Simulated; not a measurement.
A set of 12 reactions (ligand exchange), with CCSD(T)/CBS values in kJ/mol:

```tsv
reaction	ΔE
`CC[N](C)[Ti]([Cl])([Cl])[Cl]` + NH₃ → `[NH2][Ti]([Cl])([Cl])[Cl]` + `CCNC`	43.5
`C[O][Sc]([NH2])[NH2]` + NH₃ → `[NH2][Sc]([NH2])[NH2]` + CH₃OH	85.9
`C#[C][Zr]([F])([F])[C]#C` + H–F → `C#[C][Zr]([F])([F])[F]` + `C#C`	-148.3
`C[O][Ge]([NH2])([O]C)[O]C` + CH₃NH₂ → `C[NH][Ge]([O]C)([O]C)[O]C` + NH₃	-1.8
`CC[N](C)[Ti]([Cl])([Cl])[Cl]` + CH₃SH → `C[S][Ti]([Cl])([Cl])[Cl]` + `CCNC`	15.0
`C=C[CH2][In]([F])[Cl]` + CH₃OH → `C[O][In]([F])[Cl]` + `C=CC`	-14.9
`C=C[CH2][In]([F])[Cl]` + H₂Se → `[F][In]([Cl])[SeH]` + `C=CC`	-112.7
`C[O][Sc]([NH2])[NH2]` + `CNC` → `C[N](C)[Sc]([NH2])[NH2]` + CH₃OH	81.4
`CC[N](C)[Ti]([Cl])([Cl])[Cl]` + `CCNC` → `CC[N](C)[Ti]([Cl])([Cl])[N](C)CC` + HCl	56.3
`CC[N](C)[Ti]([Cl])([Cl])[Cl]` + `C[SeH]` → `C[Se][Ti]([Cl])([Cl])[Cl]` + `CCNC`	5.0
`C=C[CH2][In]([F])[Cl]` + `O[SiH3]` → `[F][In]([Cl])[O][SiH3]` + `C=CC`	-34.4
`C=C[CH2][In]([F])[Cl]` + HCl → `[F][In]([Cl])[Cl]` + `C=CC`	-100.6
```

Isolated molecules relaxed with PBE0-D4/def2-TZVP; ΔE leaves out vibrations. CCSD(T)/CBS is the MP2 limit (def2-TZVPP, def2-QZVPP) plus CCSD(T) − MP2 in def2-TZVPP, frozen cores. This one scheme is used for every species. Functionals use def2-TZVPP. B3LYP here is the variant with VWN-RPA as its local correlation; programs differ in this. def2 core potentials past Kr. For Ge, In, Sc, Se, Ti, Zr outer-core shells are correlated without core-valence functions, which leaves a few kJ/mol of doubt a bond. Scalar relativity is left out up to krypton. One conformer a species, not always the lowest.

Problem. Give the mean, mean absolute and largest difference (level minus CCSD(T)/CBS, kJ/mol) for: PBE-D4, r2SCAN-D4, B3LYP-D4, ωB97M-V, B2PLYP, PBE, PBE0, B3LYP, SCS-MP2/def2-TZVPP, CCSD(T)/def2-TZVPP, SCS-MP2/def2-QZVPP, HF/CBS(def2), MP2/CBS(def2), CCSD/CBS(def2). (Estimate.)

Solution. Computed: 
```csv
level,mean,mean absolute,largest
PBE-D4,-2.1,6.1,-14.6
r2SCAN-D4,-3.3,6.5,16.2
B3LYP-D4,-2.4,4.9,12.8
ωB97M-V,-1.5,5.2,-14.8
B2PLYP,-3.2,9.0,24.0
PBE,-3.3,10.0,27.1
PBE0,-2.8,10.4,30.4
B3LYP,-4.4,13.2,37.7
SCS-MP2/def2-TZVPP,0.9,2.5,9.7
CCSD(T)/def2-TZVPP,1.0,1.3,3.4
SCS-MP2/def2-QZVPP,0.1,2.9,10.1
HF/CBS(def2),-8.3,22.9,59.1
MP2/CBS(def2),1.6,3.5,14.2
CCSD/CBS(def2),-0.2,3.6,-9.3
```

The largest T1 diagnostic in the set is 0.026, for `C[S][Ti]([Cl])([Cl])[Cl]` (customary mark 0.02).

CCSD(T)/CBS is a level of theory with its own doubt, and the functionals carry their triple-zeta basis error, so these figures describe this set and don't rank the functionals.

Wall times of runs on species here (2 to 27 atoms): PBE-D4/def2-TZVPP single point (30 runs), 0.2 to 17 s each on 2 to 11 threads, plus one NVIDIA H100 GPU for 7 of the runs; B3LYP-D4/def2-TZVPP single point (30 runs), 0.25 to 16 s each on 2 to 11 threads, plus one NVIDIA H100 GPU for 7 of the runs; MP2/def2-QZVPP single point (23 runs), 4.3 to 30 s each on 2 to 11 threads, plus one NVIDIA H100 GPU for 7 of the runs; PBE0-D4/def2-TZVP vibrational analysis (27 runs), 1.2 s to 4.5 min each on 2 to 8 threads, plus one NVIDIA H100 GPU for 4 of the runs. They ran on various AMD EPYC, Arm Neoverse and Intel Xeon processors (where recorded). Some hosts and some GPUs were shared with other jobs. The program was a development build.
